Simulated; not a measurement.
Nudged elastic band run: Cl4H2Si

Input:

```yaml
crystal:
  periodic: [false, false, false]
  atoms:
    - { symbol: Si, position_ang: [0.364089, 0.0, -0.283119] }
    - { symbol: H, position_ang: [0.326618, 0.0, 1.203907] }
    - { symbol: Cl, position_ang: [2.334262, 0.0, -0.899333] }
    - { symbol: Cl, position_ang: [-0.561284, 1.683634, -1.024464] }
    - { symbol: Cl, position_ang: [-0.561284, -1.683635, -1.024463] }
    - { symbol: Cl, position_ang: [-2.825005, 1.0e-06, 1.572858] }
    - { symbol: H, position_ang: [-2.335296, -1.0e-06, 2.774514] }
basis:
  gaussian: { orbitals: def2-SVP }
hamiltonian:
  xc: pbe
  dispersion: d4
neb:
  order_check: false
  images: 9
  f_tol: 0.05
  max_iterations: 60
  final_atoms:
    - { symbol: Si, position_ang: [-0.44003747, -1.943e-05, -0.89378645] }
    - { symbol: H, position_ang: [-0.491884, 3.291e-05, 3.00714307] }
    - { symbol: Cl, position_ang: [1.19404492, -3.398e-05, 0.34891255] }
    - { symbol: Cl, position_ang: [-0.40057219, 1.67514339, -2.07593483] }
    - { symbol: Cl, position_ang: [-0.40053916, -1.67512461, -2.07601475] }
    - { symbol: Cl, position_ang: [-2.15239494, -6.35e-05, 0.23696526] }
    - { symbol: H, position_ang: [-0.56651717, 6.423e-05, 3.77261516] }
  initial_path:
    images:
      - { positions_ang: [[0.364089, 0.0, -0.283119], [0.326618, 0.0, 1.203907], [2.334262, 0.0, -0.899333], [-0.561284, 1.683634, -1.024464], [-0.561284, -1.683635, -1.024463], [-2.825005, 1.0e-06, 1.572858], [-2.335296, -1.0e-06, 2.774514]] }
      - { positions_ang: [[0.29346556, -4.0e-08, -0.22330028], [0.25121196, 0.0, 1.32811229], [2.27590389, -6.0e-08, -0.84442601], [-0.6425464, 1.69452715, -0.96495918], [-0.64254641, -1.69452805, -0.96495831], [-2.72394129, 7.8e-07, 1.39899212], [-2.06944729, -8.0e-07, 2.59043937]] }
      - { positions_ang: [[0.22284212, -7.0e-08, -0.16348155], [0.17580591, 0.0, 1.45231757], [2.21754578, -1.1e-07, -0.78951903], [-0.72380881, 1.7054203, -0.90545435], [-0.72380883, -1.7054211, -0.90545361], [-2.62287759, 5.7e-07, 1.22512624], [-1.80359859, -5.9e-07, 2.40636473]] }
      - { positions_ang: [[0.15221868, -1.1e-07, -0.10366283], [0.10039987, 0.0, 1.57652286], [2.15918767, -1.7e-07, -0.73461204], [-0.80507121, 1.71631345, -0.84594953], [-0.80507124, -1.71631415, -0.84594892], [-2.52181388, 3.5e-07, 1.05126036], [-1.53774988, -3.9e-07, 2.2222901]] }
      - { positions_ang: [[0.08159524, -1.5e-07, -0.04384411], [0.02499383, 0.0, 1.70072815], [2.10082956, -2.2e-07, -0.67970505], [-0.88633362, 1.72720661, -0.78644471], [-0.88633366, -1.72720719, -0.78644423], [-2.42075017, 1.4e-07, 0.87739448], [-1.27190117, -1.9e-07, 2.03821546]] }
      - { positions_ang: [[0.0109718, -1.8e-07, 0.01597462], [-0.05041221, 0.0, 1.82493344], [2.04247145, -2.8e-07, -0.62479807], [-0.96759602, 1.73809976, -0.72693988], [-0.96759607, -1.73810024, -0.72693953], [-2.31968647, -8.0e-08, 0.7035286], [-1.00605247, 2.0e-08, 1.85414083]] }
      - { positions_ang: [[-0.07923005, -4.03e-06, -0.1659776], [-0.13870657, 6.58e-06, 2.06137536], [1.87278614, -7.02e-06, -0.43005595], [-0.85419126, 1.72550848, -0.99673887], [-0.85418469, -1.72550512, -0.99675458], [-2.28622816, -1.276e-05, 0.61021593], [-0.91814541, 1.286e-05, 2.23783569]] }
      - { positions_ang: [[-0.16943191, -7.88e-06, -0.34792981], [-0.22700093, 1.316e-05, 2.29781729], [1.70310084, -1.376e-05, -0.23531382], [-0.74078649, 1.71291721, -1.26653786], [-0.74077331, -1.71290999, -1.26656962], [-2.25276986, -2.545e-05, 0.51690327], [-0.83023835, 2.57e-05, 2.62153056]] }
      - { positions_ang: [[-0.25963376, -1.173e-05, -0.52988202], [-0.31529529, 1.975e-05, 2.53425922], [1.53341553, -2.05e-05, -0.0405717], [-0.62738172, 1.70032594, -1.53633685], [-0.62736192, -1.70031486, -1.53638467], [-2.21931155, -3.813e-05, 0.4235906], [-0.74233129, 3.854e-05, 3.00522542]] }
      - { positions_ang: [[-0.34983561, -1.558e-05, -0.71183424], [-0.40358964, 2.633e-05, 2.77070115], [1.36373023, -2.724e-05, 0.15417042], [-0.51397696, 1.68773466, -1.80613584], [-0.51395054, -1.68771974, -1.80619971], [-2.18585325, -5.082e-05, 0.33027793], [-0.65442423, 5.139e-05, 3.38892029]] }
      - { positions_ang: [[-0.44003747, -1.943e-05, -0.89378645], [-0.491884, 3.291e-05, 3.00714307], [1.19404492, -3.398e-05, 0.34891255], [-0.40057219, 1.67514339, -2.07593483], [-0.40053916, -1.67512461, -2.07601475], [-2.15239494, -6.35e-05, 0.23696526], [-0.56651717, 6.423e-05, 3.77261516]] }
```

Launched with:

```bash
$ dft run input.yaml --threads 2 --pin off --max-ram 3072MiB --backend cpu --events-out ev --progress --plain --runs-dir out
```

Output, in part (warnings, iteration lines, the closing report on the highest movable image, with atoms numbered from 0):

```
NEB end point (image 0): max|allowed force component| = 2.084e-2 eV/Å (the criterion of neb.relax_end_points is 1.000e-2)
NEB end point (image 10): max|allowed force component| = 1.274e-2 eV/Å (the criterion of neb.relax_end_points is 1.000e-2)
NEB iter   1: max|band force component| = 7.372e0 eV/Å  barrier→ = 3.6548 eV  barrier← = 4.3526 eV  Δτ_max = 0.2000 Å  (352 SCF iters)
NEB iter   2: max|band force component| = 3.043e0 eV/Å  barrier→ = 2.9701 eV  barrier← = 3.6680 eV  Δτ_max = 0.2000 Å  (277 SCF iters)
NEB iter   3: max|band force component| = 3.008e0 eV/Å  barrier→ = 1.7598 eV  barrier← = 2.4576 eV  Δτ_max = 0.2000 Å  (254 SCF iters)
NEB iter   4: max|band force component| = 1.294e0 eV/Å  barrier→ = 1.4135 eV  barrier← = 2.1113 eV  Δτ_max = 0.1698 Å  (267 SCF iters)
NEB iter   5: max|band force component| = 1.148e0 eV/Å  barrier→ = 1.5394 eV  barrier← = 2.2372 eV  Δτ_max = 0.1437 Å  (239 SCF iters)
NEB iter   6: max|band force component| = 7.187e-1 eV/Å  barrier→ = 1.4415 eV  barrier← = 2.1393 eV  Δτ_max = 0.0486 Å  (230 SCF iters)
NEB iter   7: max|band force component| = 5.877e-1 eV/Å  barrier→ = 1.4392 eV  barrier← = 2.1371 eV  CI = image 4  Δτ_max = 0.1420 Å  (227 SCF iters)
NEB iter   8: max|band force component| = 8.904e-1 eV/Å  barrier→ = 1.5183 eV  barrier← = 2.2161 eV  CI = image 4  Δτ_max = 0.0427 Å  (230 SCF iters)
NEB iter   9: max|band force component| = 3.652e-1 eV/Å  barrier→ = 1.4791 eV  barrier← = 2.1769 eV  CI = image 4  Δτ_max = 0.0500 Å  (227 SCF iters)
NEB iter  10: max|band force component| = 1.618e-1 eV/Å  barrier→ = 1.4818 eV  barrier← = 2.1796 eV  CI = image 4  Δτ_max = 0.0225 Å  (226 SCF iters)
NEB iter  11: max|band force component| = 1.003e-1 eV/Å  barrier→ = 1.4813 eV  barrier← = 2.1792 eV  CI = image 4  Δτ_max = 0.0049 Å  (205 SCF iters)
NEB iter  12: max|band force component| = 5.053e-2 eV/Å  barrier→ = 1.4809 eV  barrier← = 2.1787 eV  CI = image 4  Δτ_max = 0.0046 Å  (182 SCF iters)
NEB iter  13: max|band force component| = 2.106e-2 eV/Å  barrier→ = 1.4807 eV  barrier← = 2.1785 eV  CI = image 4  Δτ_max = 0.0000 Å  (397 SCF iters)
Total energy: -57960.66721928 eV, -2130.0152331571 hartree
Atom 0 at    -0.315293    -0.000001    -0.039237 Å, force     0.016879     0.000000    -0.003339 eV/Å
Atom 1 at     0.100307     0.000005     1.609708 Å, force    -0.010997    -0.000000     0.000518 eV/Å
Atom 2 at     1.784644    -0.000003    -0.210070 Å, force    -0.005994     0.000000    -0.000567 eV/Å
Atom 3 at    -0.785075     1.773884    -0.970223 Å, force    -0.000680     0.002302    -0.001690 eV/Å
Atom 4 at    -0.785076    -1.773884    -0.970228 Å, force    -0.000680    -0.002302    -0.001690 eV/Å
Atom 5 at    -2.410275    -0.000004     1.166470 Å, force    -0.018297     0.000000    -0.000081 eV/Å
Atom 6 at    -0.847133     0.000003     1.733480 Å, force     0.019769    -0.000000     0.006849 eV/Å
Dipole moment:     0.095217     0.000001     0.194326 e Å
```

It converged. A vibrational analysis at the climbing image gives one clearly imaginary mode, 780i cm⁻¹: a first-order saddle point. The orbitals stay closed-shell, which can raise the energy where a bond breaks towards radicals; this wasn't checked here.

Final band (atoms are numbered from 1 in the order of the input):

```
image  path coordinate (Å)  energy (eV)  Si1–H2 (Å)  Cl6–H7 (Å)  Si1–Cl6 (Å)
    0                 0.00         0.00        1.49        1.30         3.69
    1                 0.65         0.02        1.49        1.30         3.69
    2                 1.30         0.08        1.50        1.30         3.49
    3                 1.95         0.56        1.53        1.35         2.91
    4                 2.60         1.48        1.70        1.66         2.42
    5                 3.21         0.82        2.13        2.06         2.17
    6                 3.82         0.13        2.63        2.28         2.09
    7                 4.43        -0.38        3.09        2.46         2.06
    8                 5.04        -0.62        3.58        2.74         2.05
    9                 5.65        -0.68        3.80        3.32         2.05
   10                 6.26        -0.70        3.90        3.88         2.05
```

The run took 2.9 min on 2 threads of Intel(R) Xeon(R) Platinum 8488C (Sapphire Rapids), with other jobs on the host, peak memory 0.22 GiB.
